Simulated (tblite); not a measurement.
Species: C5H9F2S (charge -1).
Structure used (GFN2-xTB), in Å, numbered top down from 1:
```xyz
17
C5H9F2S angstrom
C      1.5406   -1.0182   -0.1932
C      0.8215    0.1498   -0.8619
C     -0.4888    0.5901   -0.1999
C     -0.2761    1.0993    1.2275
S     -1.2487    1.9092   -1.1998
C     -1.5199   -0.5309   -0.1674
F     -1.5012   -1.3264   -1.2678
F     -1.3477   -1.4286    0.8776
H      2.4593   -1.2475   -0.7344
H      1.8020   -0.7808    0.8362
H      0.9149   -1.9075   -0.1935
H      1.4755    1.0256   -0.8865
H      0.5907   -0.1121   -1.8977
H     -1.2201    1.4767    1.6180
H      0.4346    1.9226    1.2039
H      0.0925    0.3173    1.8935
H     -2.5361   -0.1264   -0.0646
```

Calculated harmonic vibrations of the isolated species, GFN2-xTB (tblite), most abundant isotopes, no scaling. Against measured fundamentals such values can be off by several per cent, at times by over 20. One conformer, not necessarily the lowest.

Harmonic wavenumbers (cm⁻¹): 68.0, 84.4, 173.4, 184.1, 196.3, 229.5, 267.2, 296.6, 318.0, 387.2, 404.9, 468.5, 548.7, 739.3, 789.3, 816.7, 908.3, 942.7, 1007.9, 1037.1, 1065.8, 1070.1, 1105.9, 1169.7, 1209.5, 1249.6, 1266.9, 1298.5, 1341.9, 1393.7, 1406.0, 1492.7, 1495.1, 1504.6, 1513.3, 1518.7, 2918.7, 2959.4, 2962.1, 2976.6, 2989.4, 3014.7, 3021.6, 3026.8, 3039.1.

A = 1934, B = 1428, C = 1237 MHz; mass 139.039 u (most abundant isotopes); point group C1, symmetry number 1.

Q: What is the zero-point energy?

A: ½Σν̃ = 28939 cm⁻¹ = 346.19 kJ/mol.

Q: Entropy at 273.15 K, 1 bar (ideal gas, RRHO, classical rotation)?

A: Translation 168.58, rotation 119.96, vibration 98.68: S = 387.2 J/(mol K).

Q: And Cp and H(273.15 K) − H(0)?

A: Cp = 141.45 J/(mol K), of which vibrations give 108.19 (their classical limit is 45 R = 374.2); H(273.15 K) − H(0) = 24.14 kJ/mol without the zero-point energy, 15.06 from vibrations.

Q: Blend soft modes into free rotors: weight 1/[1 + (100 cm⁻¹/ν̃)⁴] for the oscillator and the rest for a rotor with moment μB/(μ + B), μ = h/(8π²ν), B = 10⁻⁴⁴ kg m². What vibrational entropy results?

A: 93.90 J/(mol K) in place of 98.68, which changes −T·S at 273.15 K by +1.31 kJ/mol.

Q: What must be added to the electronic energy to get the Gibbs energy at 273.15 K and 1 bar?

A: ZPE + [H(273.15 K) − H(0)] − T·S = 346.19 + 24.14 − 105.77 = 264.56 kJ/mol.

Hindered rotation and anharmonicity are outside this model. Other conformers, if any are populated, would add a mixing term that is left out. The structure is chiral; the term R ln 2 for an equal mix with its mirror image is left out.
